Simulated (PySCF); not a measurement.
**Level dependence for `C(#N)[C@H](F)I`, C₂HFIN**

Geometry:
```
atom   x (Å)   y (Å)   z (Å)
  N1   1.610   1.460  -0.386
  C2   0.818   0.643  -0.184
  C3  -0.155  -0.412   0.071
  F4  -0.211  -1.279  -0.953
  I5  -2.110   0.474   0.413
  H6   0.086  -0.939   1.006
```

Two-component X2C with spin–orbit coupling, PySCF, PBE0-D3(BJ)/def2-SVP geometry. At PBE0/pcSseg-1 (x2c-TZVPall-2c with free s on I), spin–orbit X2C: σ(I, atom 5), ppm = 4233; σ(C3), ppm = 149.0; Vzz(I, atom 5), au = 13.260.

Task: How do these values move with PBE/pcJ-1 (dyall-v2z on I), spin–orbit X2C; PBE0/pcJ-2 (dyall-v3z on I), spin–orbit X2C; B3LYP/pcJ-1 (dyall-v2z on I), spin–orbit X2C; BHandHLYP/pcJ-1 (dyall-v2z on I), spin–orbit X2C; KT2/pcJ-1 (dyall-v2z on I), spin–orbit X2C; PBE0/pcJ-1 (dyall-v2z on I), spin–orbit X2C?

Result: 
| level | σ(I, atom 5), ppm | σ(C3), ppm | Vzz(I, atom 5), au | basis functions |
| --- | --- | --- | --- | --- |
| PBE/pcJ-1 (dyall-v2z on I), spin–orbit X2C | 4037 | 138.6 | 12.797 | 239 |
| PBE0/pcJ-2 (dyall-v3z on I), spin–orbit X2C | 4236 | 147.9 | 13.195 | 401 |
| B3LYP/pcJ-1 (dyall-v2z on I), spin–orbit X2C | 4069 | 147.1 | 13.426 | 239 |
| BHandHLYP/pcJ-1 (dyall-v2z on I), spin–orbit X2C | 4314 | 162.7 | 13.909 | 239 |
| KT2/pcJ-1 (dyall-v2z on I), spin–orbit X2C | 4142 | 147.8 | 12.350 | 239 |
| PBE0/pcJ-1 (dyall-v2z on I), spin–orbit X2C | 4247 | 150.5 | 13.300 | 239 |

σ(I, atom 5), ppm: from 4037 (PBE/pcJ-1 (dyall-v2z on I), spin–orbit X2C) to 4314 (BHandHLYP/pcJ-1 (dyall-v2z on I), spin–orbit X2C). σ(C3), ppm: from 138.6 (PBE/pcJ-1 (dyall-v2z on I), spin–orbit X2C) to 162.7 (BHandHLYP/pcJ-1 (dyall-v2z on I), spin–orbit X2C). Vzz(I, atom 5), au: from 12.350 (KT2/pcJ-1 (dyall-v2z on I), spin–orbit X2C) to 13.909 (BHandHLYP/pcJ-1 (dyall-v2z on I), spin–orbit X2C).

Run times: 7 timed runs behind this (inputs of 6 atoms) took 21 s to 6.1 min of wall time each (median 2 min), on one thread of various AMD EPYC and Arm Neoverse processors. Of these: PBE/pcJ-1 I:dyall-v2z NMR shielding, 21 s; KT2/pcJ-1 I:dyall-v2z NMR shielding, 41 s; B3LYP/pcJ-1 I:dyall-v2z NMR shielding, 1.9 min; PBE0/pcJ-1 I:dyall-v2z NMR shielding, 2 min; BHandHLYP/pcJ-1 I:dyall-v2z NMR shielding, 2.3 min; PBE0/pcJ-2 I:dyall-v3z NMR shielding, 6.1 min. Each time covers all that its run computed. The hosts were shared with other jobs.
